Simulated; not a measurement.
Start from `CC(C)N` and change one atom or group to get `CC(C)BCl`.

PBE0-D4/def2-TZVP geometries, multiplicity 1. Each molecule was computed in one conformer, which needn't be the lowest.

| property | `CC(C)N` |
| --- | --- |
| LUMO energy (ωB97M-V/def2-TZVPP) / eV | 2.40 |
| LUMO energy (PBE/def2-TZVPP) / eV | 0.19 |
| size of the dipole moment (PBE/def2-TZVPP) / D | 1.21 |
| HOMO energy (PBE0/def2-TZVPP) / eV | -6.82 |
| HOMO energy (PBE/def2-TZVPP) / eV | -5.34 |
| HOMO–LUMO gap (ωB97M-V/def2-TZVPP) / eV | 11.65 |

Q: Give the same properties after the change, and the shifts. (Estimate.)

A: the program gave:
```tsv
property	`CC(C)BCl`	shift
LUMO energy (ωB97M-V/def2-TZVPP) / eV	0.78	-1.62
LUMO energy (PBE/def2-TZVPP) / eV	-2.19	-2.38
size of the dipole moment (PBE/def2-TZVPP) / D	1.24	0.03
HOMO energy (PBE0/def2-TZVPP) / eV	-8.17	-1.35
HOMO energy (PBE/def2-TZVPP) / eV	-6.82	-1.48
HOMO–LUMO gap (ωB97M-V/def2-TZVPP) / eV	11.23	-0.42
```

With PBE0 the HOMO falls by 1.35 eV and the LUMO falls by 2.20 eV, so the gap narrows by about 0.85 eV. PBE moves the HOMO by -1.48 eV and ωB97M-V by -1.20 eV. Dipoles are sizes alone; their direction can turn.

Positive LUMOs are unbound, so they and the gaps depend on the basis.

Wall times of runs on species here (13 atoms): PBE0-D4/def2-TZVPP single point (2 runs), 2.2 to 3.2 s each; B97M-V/def2-TZVPP single point (2 runs), 7.5 to 11 s each; PBE0-D4/def2-TZVP relaxation (2 runs), 14 to 49 s each; PBE0-D4/def2-TZVP vibrational analysis (2 runs), 1.7 to 3.2 min each. They ran on 4 threads of Arm Neoverse V1 or Arm Neoverse V2. The hosts were shared, and the program was a development build.
